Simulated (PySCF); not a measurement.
[Gd(OCH3)2]+ at several levels of theory

Computed with PySCF 2.14.0 (density fitting, no spin-orbit coupling) at the geometry relaxed with TPSS:

```xyz
11
[Gd(OCH3)2]+ (singlet in the valence; each metal's 4f electrons, 7 of them, lie in its core potential, out of spins and levels)
Gd   -0.7161   -1.5821    0.0000
O    -0.2465   -0.5511    1.6408
C     0.1814    0.3816    2.6288
H    -0.6940    0.7489    3.1921
H     0.8754   -0.1162    3.3281
H     0.6927    1.2356    2.1520
O    -0.2465   -0.5511   -1.6408
C     0.1814    0.3816   -2.6288
H    -0.6940    0.7489   -3.1921
H     0.6927    1.2356   -2.1520
H     0.8754   -0.1162   -3.3281
```

```tsv
level	basis	state	HOMO (eV)	gap (eV)	charge on Gd1 (e)	population of f-type functions on Gd1 (polarisation alone where 4f lies in the core)	dipole about the centre of mass (D)	largest force component (eV/Å)
TPSS	Gd lcecp-1-SVP with ECP53, O def2-SVP, C def2-SVP, H def2-SVP	singlet	-10.63	3.53	1.34	0.07	2.77	0.02
wB97X	the same	singlet	-14.32	9.69	1.47	0.08	3.57	0.46
BLYP	the same	singlet	-10.44	3.03	1.24	0.07	2.60	0.33
PBE0	the same	singlet	-11.99	5.35	1.43	0.08	3.13	0.53
TPSS	Gd lcecp-1-TZVP with ECP53, O def2-TZVP, C def2-TZVP, H def2-TZVP	singlet	-10.66	3.56	1.64	0.08	3.02	0.36
```

In the lcecp rows the 4f levels are missing from HOMO and gap, and the state counts the valence alone.

Charges are Mulliken's, which hang on the basis. The relaxation used the grid (50, 194), these runs (75, 302) or, all-electron (x2c bases, spin-free X2C Hamiltonian), (99, 590).

Task: What does M06-L with Gd lcecp-1-SVP with ECP53, O def2-SVP, C def2-SVP, H def2-SVP give here?

Result: state singlet, HOMO (eV) -10.66, gap (eV) 4.26, charge on Gd1 (e) 1.50, population of f-type functions on Gd1 (polarisation alone where 4f lies in the core) 0.07, dipole about the centre of mass (D) 3.23, largest force component (eV/Å) 0.43. Time: 13 s on 2 threads of Arm Neoverse V2 (shared host), from an already converged density.

In the first row's basis the gap widens with exact exchange: 3.0 to 4.3 eV for BLYP, TPSS, M06-L (none); 5.3 eV for PBE0 (a fixed share); 9.7 eV for wB97X (rising or full at long range).

No frequency check is given that shows the relaxed geometry to be a minimum. An lcecp potential fixes the number of 4f electrons, so in runs with it no electron can move into or out of that shell.
